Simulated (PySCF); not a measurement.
Members of one family of related compounds. Method: TDDFT PBE0/def2-SVPD, vertical, gas phase, core orbitals frozen in the response (PySCF). Geometries: GFN2-xTB; one conformer of each isolated species. Triplets are in the Tamm–Dancoff approximation. 'Strongest' means the level of largest summed f among the lowest 8 singlets; it needn't be the same kind of state in each.

Question: Rank by computed lowest singlet excitation energy, lowest first.
A. `C#C[SiH2]/C=N\C`
B. `C#C[SiH2]c1ccccc1`
C. `C#C[SiH2]C(Cl)Cl`
D. `C#C[SiH2]C(=O)C(F)(F)F`
E. `C#C[SiH2]CC#N`
F. `C#C[SiH2]N(C)C`

Answer: D (3.35 eV), A (3.95 eV), F (5.01 eV), B (5.41 eV), C (6.00 eV), E (6.14 eV).

```
                SMILES  S1 (eV)  f (S1)  gap (eV)  LUMO (eV)  T1 (eV)  strongest (eV)    S1 mainly
C#C[SiH2]C(=O)C(F)(F)F     3.35   0.002      5.46      -2.48     2.61            6.73    H→L (94%)
       C#C[SiH2]/C=N\C     3.95   0.000      5.74      -1.06     3.15            5.73    H→L (97%)
        C#C[SiH2]N(C)C     5.01   0.004      6.23      -0.16     4.82            6.00    H→L (98%)
     C#C[SiH2]c1ccccc1     5.41   0.003      6.74      -0.71     4.09            5.99  H-1→L (43%)
      C#C[SiH2]C(Cl)Cl     6.00   0.001      7.32      -0.86     4.90            6.07  H-1→L (72%)
         C#C[SiH2]CC#N     6.14   0.000      7.95      -0.65     4.97            7.40  H-1→L (67%)
```

H and L stand for HOMO and LUMO.

- `C#C[SiH2]C(=O)C(F)(F)F`: Löwdin shares by element: HOMO oxygen 42%, carbon 23% or more, silicon 10% (atoms not listed hold the other 25%); LUMO carbon 42% or more, oxygen 35%, silicon 8%.
- `C#C[SiH2]/C=N\C`: Löwdin shares by element: HOMO nitrogen 49%, carbon 23% or more, silicon 8% (atoms not listed hold the other 19%); LUMO nitrogen 29%, carbon 29% or more, silicon 17%, hydrogen 5% or more (atoms not listed hold the other 21%).
- `C#C[SiH2]N(C)C`: Löwdin shares by element: HOMO nitrogen 55%, carbon 17% or more, silicon 8% (atoms not listed hold the other 20%); LUMO carbon 49% or more, silicon 22%, hydrogen 6% or more (atoms not listed hold the other 23%).
- `C#C[SiH2]c1ccccc1`: Löwdin shares by element: HOMO (one of a set within 0.03 eV) carbon 76% or more (atoms not listed hold the other 24%); LUMO carbon 58% or more (atoms not listed hold the other 42%).
- `C#C[SiH2]C(Cl)Cl`: Löwdin shares by element: HOMO chlorine 51%, carbon 18% or more, silicon 9% (atoms not listed hold the other 23%); LUMO carbon 36% or more, silicon 18%, chlorine 14% or more (atoms not listed hold the other 32%).
- `C#C[SiH2]CC#N`: Löwdin shares by element: HOMO carbon 65% or more, nitrogen 13% (atoms not listed hold the other 22%); LUMO carbon 54% or more, silicon 22% (atoms not listed hold the other 24%).

Run times: 6 timed runs behind this (TDDFT PBE0/def2-SVPD; inputs of 10 to 17 atoms) took 21 s to 2.6 min of wall time each (median 62 s), on one thread of Arm Neoverse V2 or Intel Xeon at 2.5 GHz. The hosts were shared, so the times are rough.
